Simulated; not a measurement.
Program: an electronic-structure code. Geometries: PBE0-D4/def2-TZVP. ΔE: electronic, gas phase. CBS: MP2 limit from def2 TZ/QZ plus the TZ coupled-cluster correction, frozen cores. Functionals use def2-TZVPP. B3LYP here is the variant with VWN-RPA as its local correlation; programs differ in this. For Br, Ga outer-core shells are correlated without core-valence functions, which leaves a few kJ/mol of doubt a bond. Scalar relativity is left out up to krypton. Each species was taken in one conformer, which may not be the lowest.

Reaction (formal exchange of groups at the Si–C bond): `F[SiH2]C(Cl)Br` + `[F][GaH2]` → `F[SiH2][GaH2]` + `FC(Cl)Br`

Question: Is it downhill or uphill in electronic energy at CCSD(T)/CBS, and by how much? (An estimate is asked.)

Answer: The calculation gave: Uphill: ΔE = +181.8 kJ/mol.

Question: What do these levels give: B3LYP-D4, PBE0, MP2/def2-TZVPP, SCS-MP2/def2-TZVPP, MP2/def2-QZVPP, MP2/CBS(def2)? (Estimate.)

Answer: The calculation gave: B3LYP-D4 169.8, PBE0 157.5, MP2/def2-TZVPP 197.5, SCS-MP2/def2-TZVPP 192.6, MP2/def2-QZVPP 199.0, MP2/CBS(def2) 198.8 kJ/mol.

Largest T1 diagnostic among the species: 0.014.

The D4 term adds +5.9 kJ/mol with B3LYP and +3.2 kJ/mol with PBE0; it sums over pairs of atoms, weighted by their polarisabilities, and B3LYP, whose exchange is more repulsive, gets the larger term. From PBE to PBE0 (25 % exact exchange), in def2-TZVPP and without D4, ΔE moves by +6.9 kJ/mol.

Wall-clock times of runs on species here (4 to 8 atoms): PBE0-D4/def2-TZVPP single point (4 runs), 1.4 to 4.3 s each on 2 to 4 threads; PBE0-D4/def2-TZVP vibrational analysis (3 runs), 27 to 66 s each on 2 threads. They ran on Arm Neoverse V1 or Intel Xeon 6975P-C (where recorded). Some hosts were shared, and the program was a development build.
